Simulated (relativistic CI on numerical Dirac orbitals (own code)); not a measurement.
# Calculated levels, Ac⁸⁺

Calculated at this level of theory: Dirac-Coulomb-Breit CI, separate exchange-only KLI orbitals for each configuration, model QED (radiative potential, 1s self-energy scaled to tabulated hydrogen-like ionisation energies), unscaled Slater integrals (own radial code, finite nucleus).

Configuration list (outside the closed core [Xe] 4f14): 5d¹⁰6s²6p, 5d¹⁰6s6p², 5d¹⁰6s²5f, 5d¹⁰6s²6d, 5d¹⁰6p³, 5d¹⁰6s6p6d, 5d¹⁰6s²6f, 5d¹⁰6s²7s, 5d¹⁰6s6p5f, 5d¹⁰6s5f², 5d¹⁰6s²6g, 5d¹⁰6s²7p, 5d¹⁰6s6p6f, 5d¹⁰6p²5f, 5d⁹6s²6p5f, 5d¹⁰6p²6d, 5d¹⁰6s6p6g, 5d¹⁰6s²7d, 5d¹⁰6s6d², 5d¹⁰6s²5g, 5d¹⁰6s6p7s, 5d¹⁰6s²8s, 5d¹⁰6p²7s, 5d¹⁰6s6d7s, 5d¹⁰6s²8p, 5d¹⁰6p5f6d, 5d⁹6s²6p², 5d¹⁰6s6p7p, 5d¹⁰6s5f6f, 5d¹⁰6p5f², 5d¹⁰5f³, 5d¹⁰5f²6d, 5d¹⁰5f²6f, 5d¹⁰5f²7s, 5d¹⁰6p6d², 5d¹⁰5f6d², 5d¹⁰6d³, 5d¹⁰6d²6f, 5d¹⁰6d²7s, 5d¹⁰6s5f6d, 5d¹⁰6s5f7s, 5d¹⁰5f6d7s, 5d¹⁰6p6f², 5d¹⁰5f6f², 5d¹⁰6d6f², 5d¹⁰6f³, 5d¹⁰6f²7s. Double excitations out of closed p, d and f shells are left out; levels of such configurations are missing from the list, as are those of other unlisted configurations, and high levels can miss mixing partners. These lack a partner that the ground configuration has and come out too high: 5d⁹6s²6p5f, 5d⁹6s²6p², 5d¹⁰6s²6g, 5d¹⁰6s²7p, 5d¹⁰6s²7d.

The lowest level is 5d¹⁰6s²6p ²P°1/2, with 99 % of that term; Hund's rules for 5d¹⁰6s²6p give ²P° with J = 1/2, in agreement.

| No. | Configuration | Term | J | E (cm⁻¹) | % | Next component (%) | Landé g |
| --- | --- | --- | --- | --- | --- | --- | --- |
| 1 | 5d¹⁰6s²6p | ²P° | 1/2 | 0 | 99 | 1 5d¹⁰6p³ ²P° | 0.665 |
| 2 | 5d¹⁰6s²6p | ²P° | 3/2 | 74527 | 98 | 1 5d¹⁰6p³ ²P° | 1.334 |
| 3 | 6s6p²(3P) | ⁴P | 1/2 | 133061 | 72 | 20 ²S | 2.376 |
| 4 | 6s6p²(3P) | ⁴P | 3/2 | 187708 | 93 | 5 ²D | 1.682 |
| 5 | 5d¹⁰6s²5f | ²F° | 5/2 | 190123 | 98 | 1 5d¹⁰6p²5f ²F° | 0.856 |
| 6 | 5d¹⁰6s²5f | ²F° | 7/2 | 193790 | 98 | 1 5d¹⁰6p²5f ²F° | 1.143 |
| 7 | 6s6p²(3P) | ⁴P | 5/2 | 201615 | 51 | 46 ²D | 1.402 |
| 8 | 6s6p²(1D) | ²D | 3/2 | 220069 | 70 | 20 ²P | 0.934 |
| 9 | 6s6p²(3P) | ²P | 1/2 | 228482 | 71 | 18 ⁴P | 1.137 |
| 10 | 6s6p²(3P) | ⁴P | 5/2 | 268014 | 44 | 35 ²D | 1.377 |
| 11 | 5d¹⁰6s²6d | ²D | 3/2 | 278680 | 82 | 9 5d¹⁰6s6p² ²P | 0.847 |
| 12 | 5d¹⁰6s²6d | ²D | 5/2 | 295308 | 65 | 11 5d¹⁰6s6p² ²D | 1.202 |
| 13 | 5d¹⁰6s6p5f | ⁴G | 5/2 | 304944 | 70 | 13 ²F | 0.699 |
| 14 | 6s6p²(1S) | ²S | 1/2 | 306328 | 69 | 17 ²P | 1.826 |
| 15 | 6s6p²(3P) | ²P | 3/2 | 306754 | 61 | 17 ²D | 1.152 |
| 16 | 5d¹⁰6s6p5f | ⁴G | 7/2 | 310221 | 43 | 37 ⁴F | 1.137 |
| 17 | 5d¹⁰6s6p5f | ²F | 7/2 | 317046 | 37 | 30 ⁴D | 1.171 |
| 18 | 5d¹⁰6s6p5f | ⁴F | 5/2 | 321360 | 40 | 26 ⁴D | 1.099 |
| 19 | 5d¹⁰6s6p5f | ⁴G | 9/2 | 321412 | 42 | 38 ⁴F | 1.221 |
| 20 | 5d¹⁰6s6p5f | ⁴F | 3/2 | 323252 | 65 | 10 ⁴D | 0.606 |
| 21 | 5d¹⁰6s6p5f | ²G | 7/2 | 333485 | 58 | 21 ²F | 1.022 |
| 22 | 5d¹⁰6s6p5f | ²F | 5/2 | 333521 | 46 | 37 ²D | 0.975 |
| 23 | 5d¹⁰6s²7s | ²S | 1/2 | 357429 | 97 | 1 5d¹⁰6p²7s ²S | 1.999 |
| 24 | 5d¹⁰6p³ | ²P° | 3/2 | 370183 | 33 | 27 ²D° | 1.250 |
| 25 | 5d¹⁰6s6p5f | ⁴F | 7/2 | 379067 | 50 | 24 ⁴G | 1.179 |
| 26 | 5d¹⁰6s6p5f | ⁴F | 9/2 | 379402 | 51 | 48 ⁴G | 1.255 |
| 27 | 5d¹⁰6s6p5f | ⁴D | 5/2 | 382135 | 43 | 40 ⁴F | 1.143 |
| 28 | 5d¹⁰6s6p5f | ⁴G | 11/2 | 383021 | 100 |  | 1.273 |
| 29 | 5d¹⁰6s6p5f | ⁴D | 3/2 | 385956 | 80 | 17 ⁴F | 1.051 |
| 30 | 5d¹⁰6s6p5f | ⁴D | 1/2 | 388279 | 99 |  | -0.003 |
| 31 | 5d¹⁰6s6p5f | ²F | 7/2 | 388603 | 46 | 25 ⁴D | 1.166 |
| 32 | 5d¹⁰6s6p5f | ²F | 5/2 | 394372 | 40 | 32 ²D | 1.069 |
| 33 | 5d¹⁰6s6p6d | ⁴F° | 3/2 | 395631 | 80 | 10 ²D° | 0.540 |
| 34 | 5d¹⁰6s6p5f | ²G | 9/2 | 399830 | 87 | 6 ⁴F | 1.128 |
| 35 | 5d¹⁰6s6p6d | ⁴F° | 5/2 | 403302 | 52 | 22 ²D° | 1.070 |
| 36 | 5d¹⁰6s6p5f | ²D | 3/2 | 408591 | 85 | 6 ⁴D | 0.803 |
| 37 | 5d¹⁰6s6p6d | ⁴F° | 5/2 | 413891 | 21 | 19 ⁴D° | 1.223 |
| 38 | 5d¹⁰6s6p5f | ²F | 5/2 | 417628 | 73 | 21 ²D | 0.924 |
| 39 | 5d¹⁰6s6p5f | ²G | 7/2 | 418123 | 69 | 19 ²F | 0.953 |
| 40 | 5d¹⁰6s6p5f | ²G | 9/2 | 420708 | 88 | 5 ⁴G | 1.122 |
| 41 | 5d¹⁰6s6p5f | ²F | 7/2 | 420719 | 65 | 27 ²G | 1.084 |
| 42 | 5d¹⁰6s²7p | ²P° | 1/2 | 421207 | 55 | 30 5d¹⁰6s6p6d ⁴D° | 0.533 |
| 43 | 5d¹⁰6p³ | ⁴S° | 3/2 | 422220 | 36 | 19 5d¹⁰6s6p6d ²D° | 1.374 |
| 44 | 5d¹⁰6s6p6d | ⁴D° | 3/2 | 423572 | 41 | 22 ⁴P° | 1.343 |
| 45 | 5d¹⁰6s6p6d | ⁴F° | 7/2 | 424008 | 62 | 21 ⁴D° | 1.263 |

Energies count from the lowest computed level; ° marks odd parity. Percentages are summed over parent terms; the parents shown are those of the largest component, closed shells are left out there.

The mean weight of the leading LS term, summed over parents, in these 45 levels is 65 %, and that of the leading jj configuration (from the same eigenvectors) 82 %, so jj coupling describes them better and the LS labels are nominal.

At this charge configurations can still be misplaced by up to about 7 % of their energy. Levels and lines within the n = 5 or 6 shells can be off by up to 10 % or somewhat more, and those that change n by about 2 %, since core polarisation is missing. Levels that differ in their count of f electrons can be misplaced by several ten thousand cm⁻¹, since the correlation energy of f electrons is missing or only estimated; rates across such gaps can be off by orders of magnitude.

LS names give the leading component of a level, which can be under half, so a name can repeat, a term be missing and a line seem to break the LS rules.

Time and hardware: the calculation behind this took 9.3 s of wall time on one thread of Arm Neoverse N1. The host was shared with other jobs, which can slow a run.
